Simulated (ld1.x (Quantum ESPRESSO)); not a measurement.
## Ac (Z = 89): one change to a TM potential, before and after

actinium, norm-conserving Troullier–Martins (Kleinman–Bylander form), made with ld1.x (Quantum ESPRESSO) 7.5 (PBEsol, scalar-relativistic). Core [Rn], reference 6d2 7s1 7p0. Waves: 7s (bound): rc 3.75 bohr; 7p (bound, empty): rc 3.25 bohr; 6d (bound): rc 3.45 bohr; 5f channel at 0.05 Ry: rc 4.00 bohr. Local part: all-electron potential smoothed inside 3.65 bohr (lloc = -2). Core correction: a·sin(br)/r model core, default radius (core density twice the valence density).

All-electron outer shells of the reference configuration (PBEsol, scalar-relativistic, ld1.x):

```tsv
shell	level (eV)	outermost node (bohr)	outermost maximum (bohr)
6s	-39.83	0.83	1.45
6p	-19.41	0.95	1.75
7s	-3.67	1.91	3.81
6d	-1.86	1.17	2.72
7p	-1.04	2.42	5.40
```

Change: local potential the d channel.

Cutoffs: the cutoffs (Ry, on a coarse ladder) from which the occupation-weighted sum of valence levels, in a spherical-Bessel basis at the reference potential, stays within 10 and 1 mRy of its value at 400 Ry; they do not see the model core or the augmentation charge, which bear on the density cutoff. Errors are all-electron minus pseudo energies relative to the spin-unpolarised reference configuration.

Problem. How do hardness, ghosts and transferability respond?

Solution. Both files are so soft that the ladder of cutoffs tells neither apart; the bound ghosts move from p to p, s; the number of tests that count goes from 7 to 5; of the 5 tests that both files solve, the error grows in 4 and shrinks in 0 by more than 15 % and 0.3 meV (median size 16.2 → 99.7 meV); the range in which the s phases agree widens (upper end 0.3 → 1.4). In the separable form a ghost depends on how the local part lies against the semilocal potential of the channel, so the choice of the local part can create or remove one.

```tsv
quantity	base	changed
cutoff, loose	8 Ry	8 Ry
cutoff, tight	10 Ry	10 Ry
bound ghosts	p	p, s
tests counted (converged, no solver errors)	7 of 7	5 of 7
error for 6d1 7s2 7p0, meV [ΔE -1.76 eV]	-16	-23
error for 6d1 7s0 7p0, meV [ΔE 15.78 eV]	-129	-122
error for 6d1 7s1 7p1, meV [ΔE 1.12 eV]	-12	+30
error for 6d1 7s0 7p1, meV [ΔE 8.13 eV]	+18	+291
error for 6d1 7s0 7p2, meV [ΔE 4.13 eV]	-14	+100
s: phases at 4.34 bohr within 0.05 rad from the reference energy up to (Ry; the scan ends near 5)	0.3	1.4
p: phases at 4.34 bohr within 0.05 rad from the reference energy up to (Ry; the scan ends near 5)	0.1	-0.0
d: phases at 4.34 bohr within 0.05 rad from the reference energy up to (Ry; the scan ends near 5)	1.0	1.0
f: phases at 4.34 bohr within 0.05 rad from the reference energy up to (Ry; the scan ends near 5)	0.4	0.5
```

Base: The cutoffs count occupied waves only; the empty 7p level needs 21 Ry at the loose tolerance. Changed file: The cutoffs count occupied waves only; the empty 7p level needs 15 Ry at the loose tolerance. Tests not counted: 6d1 7s1 7p0 (solver errors, printed error -2.7 eV); 6d0 7s2 7p1 (solver errors, printed error -19.0 eV). A true bound ghost makes a file unfit for plane-wave use even where its test errors are small: the radial tests pick states by their node count and pass the ghost by. Where a test does run into it, the solver fails or the error is huge.

Of two timed runs behind this, the shorter needed 1.8 s of wall time and the longer 1.9 s, on one thread (processor not recorded).
